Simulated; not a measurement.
A set of 12 reactions (atomization), with CCSD(T)/CBS values in kJ/mol:

```
                                                           reaction      ΔE
    `[F][Cd][N]([SiH3])[SiH3]` → Cd (atom) + F• + 6 H• + N• + 2 Si•  3181.5
                         `C=C[N](C)[GeH3]` → 3 C• + Ge• + 9 H• + N•  5064.9
                             `BC(C)[SiH3]` → B• + 2 C• + 9 H• + Si•  4573.2
   `CC1=[N+](C)[Zn-]([CH3])[N]1C` → 5 C• + 12 H• + 2 N• + Zn (atom)  7564.9
                          `C=[C](N)[GaH2]` → 2 C• + Ga• + 6 H• + N•  3440.5
           `[AlH2][NH][SiH2]CCl` → Al• + C• + Cl• + 7 H• + N• + Si•  3893.1
                  `[SiH3]O[CH2][SnH3]` → C• + 8 H• + O• + Si• + Sn•  3713.1
                   `O[SiH]([SiH3])[SiH2]S` → 8 H• + O• + S• + 3 Si•  4051.8
             `[CH3][GeH]([Cl])[C]#N` → 2 C• + Cl• + Ge• + 4 H• + N•  3408.9
         `[NH2][In]([NH2])[O][SiH3]` → 7 H• + In• + 2 N• + O• + Si•  3834.0
                             `C=C[SiH2]BC` → B• + 3 C• + 9 H• + Si•  5196.6
`C[P+](C)(C)[Ga-]([Cl])([Cl])[Cl]` → 3 C• + 3 Cl• + Ga• + 9 H• + P•  6025.4
```

Computed with an electronic-structure code on PBE0-D4/def2-TZVP structures; ΔE is electronic, products minus reactants. CCSD(T)/CBS is the MP2 limit (def2-TZVPP, def2-QZVPP) plus CCSD(T) − MP2 in def2-TZVPP, frozen cores. This one scheme is used for every species, atoms too. For atomizations the MP2-based limit and the directly extrapolated one differ by several kJ/mol either way, and by 10 to 25 for some Ge, Se and Sn compounds, so smaller differences from it don't rank the levels. DFT in def2-TZVPP. HSE06 is defined as in plane-wave codes. No spin–orbit coupling; open shells (•) take unrestricted orbitals. Spin–orbit coupling would lower the free atoms: a little for Al, B, C, Cl, F, O, S, Si; clearly for Ga, Ge; strongly for In, Sn. def2 core potentials past Kr. For Cd, Ga, Ge, In, Sn outer-core shells are correlated without core-valence functions, so the limit isn't a true one: a few kJ/mol of doubt a bond, and 10 to 20 or more in all where bonds break to atoms. Scalar relativity is left out up to krypton. Each species was taken in one conformer, which may not be the lowest. Close contacts that the SMILES don't draw, and that count in the energies: Cl···Al 2.61 Å in `[AlH2][NH][SiH2]CCl`.

Question: Give the mean, mean absolute and largest difference (level minus CCSD(T)/CBS, kJ/mol) for: BLYP-D4, r2SCAN-D4, B97M-V, r2SCAN0-D4, HSE06-D4, ωB97X-V, r2SCAN, BHLYP, CCSD(T)/def2-SVP, HF/def2-TZVPP, SCS-MP2/def2-TZVPP, HF/def2-QZVPP, MP2/def2-QZVPP, SCS-MP2/def2-QZVPP. (Estimate.)

Answer: Computed: 
| level | mean | mean absolute | largest |
| --- | --- | --- | --- |
| BLYP-D4 | -29.7 | 31.2 | -82.3 |
| r2SCAN-D4 | 0.5 | 21.7 | -61.6 |
| B97M-V | 13.4 | 23.6 | -44.7 |
| r2SCAN0-D4 | -56.2 | 56.2 | -140.0 |
| HSE06-D4 | -9.1 | 41.9 | -89.8 |
| ωB97X-V | 20.9 | 21.5 | 45.7 |
| r2SCAN | -7.5 | 21.4 | -67.6 |
| BHLYP | -151.4 | 151.4 | -248.8 |
| CCSD(T)/def2-SVP | -268.9 | 268.9 | -370.4 |
| HF/def2-TZVPP | -1218.3 | 1218.3 | -2123.2 |
| SCS-MP2/def2-TZVPP | -73.3 | 73.3 | -102.0 |
| HF/def2-QZVPP | -1210.7 | 1210.7 | -2110.2 |
| MP2/def2-QZVPP | -5.8 | 25.5 | -53.3 |
| SCS-MP2/def2-QZVPP | 5.5 | 12.4 | 35.2 |

The largest T1 diagnostic in the set is 0.018, for Al• (customary mark 0.045).

CCSD(T)/CBS is a level of theory with its own doubt, and the functionals carry their triple-zeta basis error, so these figures describe this set and don't rank the functionals.

Wall times of runs on species here (9 to 20 atoms): BLYP-D4/def2-TZVPP single point (12 runs), 1.1 to 9 s each on 4 threads, plus one NVIDIA H100 GPU for 2 of the runs; r2SCAN-D4/def2-TZVPP single point (12 runs), 2.2 to 10 s each on 4 threads, plus one NVIDIA H100 GPU for 2 of the runs; CCSD(T)/def2-SVP single point (11 runs), 2.3 to 15 s each on 4 threads, plus one NVIDIA H100 GPU for one of the runs; B97M-V/def2-TZVPP single point (12 runs), 3.6 to 17 s each on 4 threads, plus one NVIDIA H100 GPU for 2 of the runs; PBE0-D4/def2-TZVP relaxation (12 runs), 21 s to 1.8 min each on 4 threads, plus one NVIDIA H100 GPU for 2 of the runs; CCSD(T)/def2-TZVPP single point (11 runs), 49 s to 14 min each on 4 threads, plus one NVIDIA H100 GPU for one of the runs. They ran on various AMD EPYC, Arm Neoverse and Intel Xeon processors. The hosts and some GPUs were shared with other jobs. The program was a development build.
